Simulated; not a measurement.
Species: Cf LXXVII. Configuration: [Ar] 3d4.

Calculated with a radial shooting solver on a logarithmic mesh with Libxc functionals: scalar-relativistic Kohn-Sham, LDA (Slater exchange, VWN5 correlation), spin-polarised, spherical densities, finite nucleus; open shells are filled with parallel spins first (spin-orbit coupling, left out, can overturn this in heavy ions); Fermi nuclear charge, rms radius 5.84 fm (estimated from 0.836 A^(1/3) + 0.57 fm).

Energy parts (hartree):
| part | energy |
|---|---|
| total | -26204.0098 |
| kinetic | 32862.0601 |
| electron-nucleus | -61573.4923 |
| Hartree | 2784.7960 |
| exchange-correlation | -277.3736 |

Orbitals (lengths in bohr, moments of r in powers of bohr; r(max) is where P^2 peaks):
orbital  occ.  eigenvalue (hartree)      <r^2>    r(max)       <r^4>
1s up       1             -5205.962  0.0002181  0.007218   1.391e-07
1s down     1             -5205.930  0.0002181  0.007218   1.390e-07
2s up       1             -1179.167   0.003198   0.04364  0.00001799
2s down     1             -1178.178   0.003195   0.04362  0.00001795
2p up       3             -999.9114   0.002949   0.03795  0.00001731
2p down     3             -999.0247   0.002944   0.03792  0.00001725
3s up       1             -449.4757    0.01909    0.1213   0.0005409
3s down     1             -448.2008    0.01913    0.1214   0.0005433
3p up       3             -398.8889    0.02041    0.1244   0.0006369
3p down     3             -397.6707    0.02046    0.1245   0.0006404
3d up       4             -364.3640    0.01646    0.1005   0.0004517
3d down     0             -362.8665    0.01652    0.1006   0.0004555
4s up       0             -231.5079    0.06906    0.2481    0.006585
4s down     0             -231.0302    0.06927    0.2484    0.006626
4p up       0             -211.6760    0.07545    0.2598    0.007953
4p down     0             -211.2311    0.07571    0.2602    0.008007

The highest occupied level is 3d up at -9914.8 eV. The spin density at the nucleus is -481 e/bohr^3 (1s -108, 2s -1074, 3s 701). Summed over all electrons, <r^2> = 0.2512 bohr^2, which gives a Langevin (diamagnetic) susceptibility term of -0.199 x 10^-6 cm^3/mol. For comparison, the ionisation energy in NIST's Atomic Spectra Database is 10140 eV (theoretical). In exact Kohn-Sham theory the highest level is minus the ionisation energy, but local and semilocal functionals leave it too shallow, through self-interaction and a potential that decays too fast; potentials with the right tail come closer.

Cost: the run behind this took 0.15 s of wall time on one thread (processor not recorded).
